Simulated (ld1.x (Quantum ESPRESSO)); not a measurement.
Results of a calculation; reference values are marked as such.
Pseudopotentials across the periodic table

Generated with ld1.x 7.5 (TM, RRKJ, ultrasoft, PAW), atompaw 4.2 or ONCVPSP 4.0.1. The cutoff is in Ry: for ld1.x and atompaw files where the sum of valence levels is converged to 10 mRy in a Bessel basis, for ONCV files where the hardest occupied wave has 1 mHa per electron of residual kinetic energy. The error is the largest all-electron minus pseudo excitation energy over each file’s own four to seven test configurations (ionisations up to +4, promotions, holes and added fractions of an electron), all of which were solved. The labels leave out finer settings (local radius, basis sizes, second energies), which also bear on the numbers. Spin-polarised tests are not counted. The rows are a selection from randomly drawn settings: files with unsolved tests, undetermined cutoffs or missed reference levels are left out.

A true bound ghost makes a file unfit for plane-wave use even where its test errors are small: the radial tests pick states by their node count and pass the ghost by.

| element | potential | cutoff (Ry) | largest error (meV) | bound ghosts |
| --- | --- | --- | --- | --- |
| Si | RRKJ, PBE, non-relativistic, rc 1.20/1.50 (sp), local s, core correction yes, reference 3s2 3p0 | 50 | +39 | none |
| Sc | TM, PBE, scalar-relativistic, rc 3.25/3.30/1.50 (spd), local smoothed, core correction no, reference 3d1 4s1.75 4p0.25 | 70 | +493 | none |
| Cs | TM, LDA (PZ), scalar-relativistic, rc 3.40/3.20/4.20 (spd), local s, core correction no, reference 5p6 5d0 6s1 6p0 | 8 | -114 | none |
| Rn | ultrasoft, LDA (PZ), scalar-relativistic, rc 1.95/1.80/1.85 (spd), local smoothed, core correction no, reference 5d10 6s2 6p6 | 45 | -265 | s, p |

**Question.** Fill in the row for Mo: TM, LDA (PZ), non-relativistic, rc 1.35/1.30/2.00 (spd), local d, core correction no, reference 4s2 4p6 4d5 5s0 5p0.

**Answer.** cutoff 90 Ry, largest error +65 meV, bound ghosts: none.

**Question.** Fill in the row for Ga: ultrasoft, PBE, scalar-relativistic, rc 1.80/2.40/1.90 (spd), local smoothed, core correction yes, reference 4s2 4p1.

**Answer.** cutoff 8 Ry, largest error -196 meV, bound ghosts: d.

**Question.** Fill in the row for Br: TM semilocal, LDA (PZ), scalar-relativistic, rc 1.25/1.20/1.00 (spd), local p, core correction yes, reference 4s2 4p4.5.

**Answer.** cutoff 80 Ry, largest error -46 meV, bound ghosts: none.

Cost: 7 timed runs behind this took 0.96 to 3.1 s of wall time each (median 1.6 s), on one thread (processor not recorded).
